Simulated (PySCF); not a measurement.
Species: CH8GeOSSi.
SMILES: `C[S][GeH2][O][SiH3]`

The calculation used PySCF, TDDFT B3LYP/def2-SVPD, vertical, gas phase, core orbitals frozen in the response. Geometry: PBE0-D3(BJ)/def2-SVP, one conformer, isolated molecule. The B3LYP/def2-SVPD calculation is non-relativistic and has no spin–orbit coupling, an omission that weighs most on germanium. Torsions of this conformer, `[CH3:1][S:2][GeH2:3][O:4][SiH3:5]`: C1–S2–Ge3–O4 -70°, S2–Ge3–O4–Si5 -30°.

Task: Predict the UV-vis stick spectrum at this level.

Result: 

| state | E (eV) | λ (nm) | ν̃ (cm⁻¹) | f | \|μ\| (D) | main configurations (H = HOMO, L = LUMO) |
| --- | --- | --- | --- | --- | --- | --- |
| S1 | 5.42 | 228.7 | 43730 | 0.0086 | 0.65 | H→L (73%), H→L+1 (22%) |
| S2 | 5.85 | 212.1 | 47150 | 0.021 | 0.97 | H→L+1 (73%), H→L (22%) |
| S3 | 6.05 | 204.8 | 48830 | 0.025 | 1.04 | H→L+3 (88%) |
| S4 | 6.15 | 201.5 | 49630 | 0.0038 | 0.40 | H→L+2 (90%) |
| S5 | 6.64 | 186.8 | 53540 | 0.0078 | 0.56 | H-1→L (81%), H-2→L (11%) |
| S6 | 6.85 | 181.1 | 55210 | 0.0094 | 0.60 | H-2→L (81%), H-1→L (9%) |
| S7 | 6.90 | 179.7 | 55650 | 0.047 | 1.35 | H→L+4 (84%), H→L+5 (11%) |
| S8 | 7.09 | 174.9 | 57170 | 0.0056 | 0.46 | H→L+6 (48%), H→L+5 (34%), H→L+4 (9%) |
| S9 | 7.11 | 174.3 | 57370 | 0.034 | 1.13 | H-1→L+1 (64%), H-2→L+1 (12%) |
| S10 | 7.15 | 173.4 | 57660 | 0.014 | 0.73 | H→L+6 (46%), H→L+5 (46%) |

Triplets (Tamm–Dancoff): T1 5.07 eV, H→L (65%), H→L+1 (29%); T2 5.46 eV, H→L+1 (46%), H→L+3 (37%), H→L (12%); T3 5.55 eV, H→L+3 (53%), H→L+1 (19%), H→L (18%); T4 6.04 eV, H→L+2 (93%).

The lowest singlet comes at 229 nm (523 kJ/mol) in the ultraviolet; it is weak; its leading configuration is HOMO→LUMO (73%). The strongest level in the table is S7 at 6.90 eV (180 nm, f = 0.047). Löwdin shares by element: HOMO sulfur 72%, carbon 11%, germanium 6%; LUMO sulfur 21%, germanium 18%, silicon 14%, oxygen 12% (atoms not listed hold the other 35%). Of the 10 states listed, 5 reach f = 0.01 and none stays under 0.0005. The listed states span 1.73 eV, and the widest gap between neighbours is 0.49 eV (S4 to S5). Weighted by f, the mean energy of these states is 6.62 eV. The vertical ionisation energy (ΔSCF) is 9.21 eV, 2.06 eV above S10. Only the lowest 10 singlets were computed, as vertical energies without vibronic structure.

Cost: the TDDFT B3LYP/def2-SVPD run behind this (13 atoms in its input) took 1.7 min on one thread of Arm Neoverse V2, with a peak memory of 0.94 GiB. The host was shared with other jobs.
